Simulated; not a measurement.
Program: an electronic-structure code. Geometries: PBE0-D4/def2-TZVP. ΔE: electronic, gas phase. CCSD(T)/CBS is the MP2 limit (def2-TZVPP, def2-QZVPP) plus CCSD(T) − MP2 in def2-TZVPP, frozen cores. This one scheme is used for every species. DFT in def2-TZVPP. Each species was taken in one conformer, which may not be the lowest.

Consider the ligand exchange at a B–O bond: `C[SiH2]B(O)Cl` + H–F → `C[SiH2]B(F)Cl` + H₂O.

```
       level  ΔE (kJ/mol)
      PBE-D4         -3.7
HF/CBS(def2)        -15.1
```

What does CCSD(T)/CBS give? (An estimate is asked.)

The calculation gave: -3.9 kJ/mol. The listed levels differ from it by 0.2, -11.2 kJ/mol.

Largest T1 diagnostic among the species: 0.013.

In def2-TZVPP, CCSD(T) changes the Hartree–Fock value by +10.5 kJ/mol (the triples alone add +1.5 kJ/mol) and MP2 changes it by +13.7 kJ/mol. The D4 term adds +3.2 kJ/mol with B3LYP and +1.8 kJ/mol with PBE0; it sums over pairs of atoms, weighted by their polarisabilities, and B3LYP, whose exchange is more repulsive, gets the larger term.

B3LYP here is the variant with VWN-RPA as its local correlation; programs differ in this.

CCSD(T)/CBS has its own doubt, a few kJ/mol and more with outer-core shells, so smaller differences from it don't rank the levels.

Wall-clock times of runs on species here (2 to 11 atoms): PBE0-D4/def2-TZVP vibrational analysis (2 runs), 0.8 to 1.2 s each on 2 threads; CCSD(T)/def2-TZVPP single point (4 runs), 0.25 s to 2.2 min each on 2 to 4 threads. They ran on Arm Neoverse V1 or Arm Neoverse V2 (where recorded). Some hosts were shared, so the times are rough. The program was a development build.
